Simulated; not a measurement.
Input (B2GP-PLYP/def2-TZVPD):

Input:
```yaml
crystal:
  periodic: [false, false, false]
  atoms:
    - {symbol: Zr, position_ang: [-0.11279626, -0.20715239, -0.17930792]}
    - {symbol: O, position_ang: [1.39872802, 0.73811048, -0.50865874]}
    - {symbol: O, position_ang: [-0.83474674, 0.29765149, 1.40519833]}
basis:
  gaussian:
    orbitals: def2-TZVPD
hamiltonian:
  xc: {name: B2GP-PLYP}
total_charge: -1
magnetization: {spin_polarized: true, initial_magnetization: 1}
correlation: {electrons: outside_noble_gas}
```

End of the output:

```
integrals: 0.10 GiB planned
856 factors; integrals over basis functions are off by at most 8.1e-4 eV
mean field: 0.55 GiB planned
mean field evaluation 1: about -5357.7865 eV, gradient 3.4e1 eV
mean field evaluation 2: about -5357.8789 eV, gradient 3.4e1 eV
mean field evaluation 4: about -5363.1463 eV, gradient 3.3e0 eV
mean field evaluation 8: about -5363.2709 eV, gradient 3.0e-1 eV
mean field evaluation 16: about -5363.2762 eV, gradient 9.7e-3 eV
mean field evaluation 32: about -5359.0354 eV, gradient 1.7e1 eV
mean field -5363.27623629 eV, -197.0967663244 hartree, gradient 7.3e-6 eV, S^2 0.752536; 1 other end points of the search recorded, 0 dependent functions left out
6 core orbitals not correlated
reference -5363.27632986 eV, -197.0967697632 hartree; 9, 8 occupied and 105, 106 virtual orbitals, 856 factors
second order -20.67637170 eV of doubles, -0.00000000 eV of singles
Total energy: -5370.71982367 eV, -197.3703131154 hartree
```

The spin state was set by rule; other spins were not relaxed.
